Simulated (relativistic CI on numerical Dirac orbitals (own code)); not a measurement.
Po⁷⁵⁺: computed level list

Method of calculation: Dirac-Coulomb-Breit CI, separate exchange-only KLI orbitals for each configuration, model QED, unscaled Slater integrals (own radial code, finite nucleus).

Configuration list (outside the closed core 1s2): 2s2 2p5, 2s 2p6, 2s2 2p4 3s, 2p6 3s, 2s2 2p4 3p, 2p6 3p, 2s2 2p4 3d, 2p6 3d, 2s 2p5 3s, 2s 2p5 3p, 2s 2p5 3d, 2s2 2p4 4s, 2s2 2p4 4p, 2s2 2p4 4d, 2s2 2p4 4f, 2s2 2p3 3s2. Levels of other configurations are missing.

The lowest level is 2s2 2p5 2P°_3/2, with 100 % of that term; Hund's rules for 2s2 2p5 give 2P° with J = 3/2, in agreement.

| No. | Configuration | Term | J | E (10³ cm⁻¹) | % | Next component (%) | Landé g |
| --- | --- | --- | --- | --- | --- | --- | --- |
| 1 | 2s2 2p5 | 2P° | 3/2 | 0 | 100 |  | 1.288 |
| 2 | 2s2 2p5 | 2P° | 1/2 | 20310 | 100 |  | 0.600 |
| 3 | 2s 2p6 | 2S | 1/2 | 25055 | 100 |  | 1.936 |
| 4 | 2p4(3P) 3s | 4P | 5/2 | 88123 | 68 | 32 2D | 1.429 |
| 5 | 2p4(3P) 3s | 2P | 3/2 | 88229 | 56 | 33 2D | 1.154 |
| 6 | 2p4(1S) 3s | 2S | 1/2 | 88762 | 66 | 23 4P | 1.978 |
| 7 | 2p4(3P) 3p | 4P° | 3/2 | 89483 | 31 | 26 2P° | 1.424 |
| 8 | 2p4(3P) 3p | 2D° | 5/2 | 89492 | 37 | 26 4D° | 1.163 |
| 9 | 2p4(1S) 3p | 2P° | 1/2 | 90083 | 74 | 19 4D° | 0.639 |
| 10 | 2p4(3P) 3p | 4D° | 7/2 | 95229 | 68 | 32 2F° | 1.301 |
| 11 | 2p4(3P) 3p | 2D° | 5/2 | 95232 | 51 | 40 4P° | 1.299 |
| 12 | 2p4(1D) 3p | 2P° | 1/2 | 95241 | 51 | 37 2S° | 1.262 |
| 13 | 2p4(3P) 3p | 2P° | 3/2 | 95711 | 48 | 28 2D° | 1.298 |
| 14 | 2p4(1S) 3p | 2P° | 3/2 | 95965 | 71 | 12 4D° | 1.309 |
| 15 | 2p4(3P) 3d | 4D | 3/2 | 96619 | 32 | 31 2D | 1.170 |
| 16 | 2p4(3P) 3d | 2F | 7/2 | 96631 | 38 | 29 2G | 1.075 |
| 17 | 2p4(3P) 3d | 4D | 5/2 | 96636 | 33 | 27 2F | 1.125 |
| 18 | 2p4(3P) 3d | 4P | 1/2 | 96673 | 52 | 25 2P | 1.713 |
| 19 | 2p4(1S) 3d | 2D | 3/2 | 97242 | 70 | 17 4F | 0.801 |
| 20 | 2p4(1D) 3d | 2F | 7/2 | 97915 | 50 | 40 4D | 1.225 |
| 21 | 2p4(3P) 3d | 4F | 9/2 | 97917 | 67 | 33 2G | 1.231 |
| 22 | 2p4(3P) 3d | 2P | 1/2 | 98054 | 63 | 22 2S | 1.127 |
| 23 | 2p4(3P) 3d | 2D | 5/2 | 98282 | 52 | 20 4P | 1.198 |
| 24 | 2p4(3P) 3d | 2P | 3/2 | 98290 | 48 | 32 2D | 1.193 |
| 25 | 2p4(1S) 3d | 2D | 5/2 | 98651 | 70 | 10 4D | 1.181 |
| 26 | 2p4(3P) 3s | 4P | 3/2 | 108551 | 88 | 11 2P | 1.641 |
| 27 | 2p4(3P) 3s | 2P | 1/2 | 108644 | 67 | 33 4P | 1.289 |
| 28 | 2p4(1D) 3s | 2D | 5/2 | 108711 | 68 | 32 4P | 1.283 |
| 29 | 2p4(1D) 3s | 2D | 3/2 | 108776 | 66 | 33 2P | 0.929 |
| 30 | 2p4(3P) 3p | 4P° | 1/2 | 109853 | 51 | 27 4D° | 1.747 |
| 31 | 2p4(3P) 3p | 4D° | 3/2 | 109903 | 54 | 22 2D° | 1.118 |
| 32 | 2p4(1D) 3p | 2F° | 5/2 | 110010 | 52 | 30 2D° | 1.017 |
| 33 | 2p4(1D) 3p | 2P° | 3/2 | 110454 | 46 | 25 2D° | 1.281 |
| 34 | 2s 2p5 3s | 4P° | 5/2 | 112617 | 99 |  | 1.553 |
| 35 | 2s 2p5 3s | 2P° | 3/2 | 112892 | 72 | 27 4P° | 1.385 |
| 36 | 2s 2p5 3s | 2P° | 1/2 | 113527 | 87 | 12 4P° | 0.865 |
| 37 | 2s 2p5 3s | 2P° | 3/2 | 113619 | 80 | 19 4P° | 1.376 |
| 38 | 2s 2p5 3p | 4P | 3/2 | 114029 | 44 | 29 4S | 1.620 |
| 39 | 2s 2p5 3p | 2D | 5/2 | 114031 | 44 | 39 4D | 1.287 |
| 40 | 2s 2p5 3p | 2P | 1/2 | 114848 | 42 | 30 2S | 1.319 |
| 41 | 2s 2p5 3p | 2D | 3/2 | 114859 | 58 | 20 4D | 0.970 |
| 42 | 2p4(3P) 3p | 4D° | 5/2 | 115653 | 55 | 31 4P° | 1.391 |
| 43 | 2p4(3P) 3p | 2P° | 1/2 | 115700 | 38 | 28 4P° | 1.509 |
| 44 | 2p4(3P) 3p | 2D° | 3/2 | 115711 | 54 | 24 4P° | 1.189 |
| 45 | 2p4(1D) 3p | 2F° | 7/2 | 115785 | 68 | 32 4D° | 1.198 |

Energies count from the lowest computed level; ° marks odd parity. Percentages are summed over parent terms; the parents shown are those of the largest component, closed shells are left out there.

The mean weight of the leading LS term, summed over parents, in these 45 levels is 61 %, and that of the leading jj configuration (from the same eigenvectors) 100 %, so the LS labels are nominal.

At this charge energies of transitions that change n are usually good to better than 1 %, and those within a shell (Δn = 0) to a few per cent.

LS names give the leading component of a level, which can be under half, so a name can repeat, a term be missing and a line seem to break the LS rules.

Timing: the calculation behind this took 0.46 s on one thread (processor not recorded).
